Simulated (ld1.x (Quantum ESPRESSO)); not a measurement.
**Cutoff test, Fe (Z = 26), ultrasoft**

- Element: Fe
- Generator: ld1.x (Quantum ESPRESSO) 7.5
- Type: ultrasoft
- Functional: PBEsol
- Relativity: scalar-relativistic
- Frozen core: [Ar]
- Valence charge: 8
- Reference configuration: 3d6 4s1 4p1
- Partial waves: 4s (bound): rcut 1.85, rcutus 2.20 bohr; 4s channel at 0.7 Ry: rcut 1.85, rcutus 2.20 bohr; 4p (bound): rcut 2.40, rcutus 2.70 bohr; 4p channel at 1.75 Ry: rcut 2.40, rcutus 2.70 bohr; 3d (bound): rcut 1.10, rcutus 1.25 bohr; 3d channel at 0.1 Ry: rcut 1.10, rcutus 1.25 bohr; 4f channel at 0.05 Ry: rcut 1.70, rcutus 2.05 bohr
- Local potential: all-electron potential smoothed inside 1.60 bohr (lloc = -1)
- Core correction: a·sin(br)/r model core, default radius (core density twice the valence density)
- Augmentation charge: built from norm-conserving waves at rcut, not smoothed further

The pseudo-atom Hamiltonian at the reference potential is diagonalised in spherical Bessel functions j_l(qr) that vanish at 20 bohr, with q² up to the cutoff. All-electron valence levels (Ry): 4s -0.4683, 4p -0.1557, 3d -0.6764.

Question: How do the lowest levels (Ry) of each channel move with the cutoff, and are there ghosts?

Answer:

```json
{"cutoff (Ry)": "8", "s #1": "-0.4681", "p #1": "-0.1557", "d #1": "0.0323", "d #2": "0.1069", "f #1": "0.0941", "f #2": "0.2159", "Σ f·Δε (mRy)": "4252.8"}
{"cutoff (Ry)": "18", "s #1": "-0.4683", "p #1": "-0.1557", "d #1": "0.0255", "d #2": "0.0891", "f #1": "0.0941", "f #2": "0.2159", "Σ f·Δε (mRy)": "4211.9"}
{"cutoff (Ry)": "35", "s #1": "-0.4683", "p #1": "-0.1557", "d #1": "-0.3626", "d #2": "0.0401", "f #1": "0.0941", "f #2": "0.2159", "Σ f·Δε (mRy)": "1883.0"}
{"cutoff (Ry)": "60", "s #1": "-0.4683", "p #1": "-0.1557", "d #1": "-0.6715", "d #2": "0.0381", "f #1": "0.0941", "f #2": "0.2159", "Σ f·Δε (mRy)": "29.5"}
{"cutoff (Ry)": "100", "s #1": "-0.4683", "p #1": "-0.1557", "d #1": "-0.6760", "d #2": "0.0381", "f #1": "0.0941", "f #2": "0.2159", "Σ f·Δε (mRy)": "2.7"}
{"cutoff (Ry)": "160", "s #1": "-0.4683", "p #1": "-0.1557", "d #1": "-0.6764", "d #2": "0.0381", "f #1": "0.0941", "f #2": "0.2159", "Σ f·Δε (mRy)": "0.3"}
{"cutoff (Ry)": "400", "s #1": "-0.4683", "p #1": "-0.1557", "d #1": "-0.6765", "d #2": "0.0381", "f #1": "0.0941", "f #2": "0.2159", "Σ f·Δε (mRy)": "0.0"}
```

Result: no extra level below or beside the all-electron valence levels (s, p, d, f tested); 10 mRy is reached at 70 Ry and 1 mRy at 120 Ry.

Its largest configuration-test error is -1209 meV.

Cost: the calculation behind this took 2.1 s of wall time on one thread (processor not recorded).
